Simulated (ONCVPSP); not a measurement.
# Pseudopotential generation for indium (In): ONCV, LDA (Perdew-Wang 92), scalar-relativistic.

- Element: In (Z = 49)
- Generator: ONCVPSP 4.0.1
- Type: optimised norm-conserving Vanderbilt (ONCV)
- Functional: LDA (Perdew-Wang 92)
- Relativity: scalar-relativistic
- Frozen core: [Kr] 4d10
- Valence charge: 3
- Reference configuration: 5s1.75 5p1.25
- Partial waves: 5s: rc 2.05 bohr, ncon 3, nbas 6, qcut 3.6 1/bohr, 3 projectors, debl 3.8 Ha; 5p: rc 2.80 bohr, ncon 4, nbas 9, qcut 3 1/bohr, 2 projectors, debl 2.7 Ha; d scattering state at 0.28 Ha: rc 2.10 bohr, ncon 4, nbas 7, qcut 4.9 1/bohr, 2 projectors, debl 1.9 Ha
- Local potential: polynomial inside 1.55 bohr (lpopt 3, dvloc0 0 Ha)
- Core correction: Teter function, fcfact 4, rcfact 1.65

(1) Does this generation succeed?

Answers

(1) No. ONCVPSP 4.0.1 stopped with "ERROR pspot: first pseudo wave function has node, program will stop": the optimised pseudo-wave of the first projector has a node, so the radial equation cannot be inverted for a potential. It happened in the s channel.

Time and hardware: the ONCVPSP run behind this lasted 0.36 s of wall time on one thread (processor not recorded).
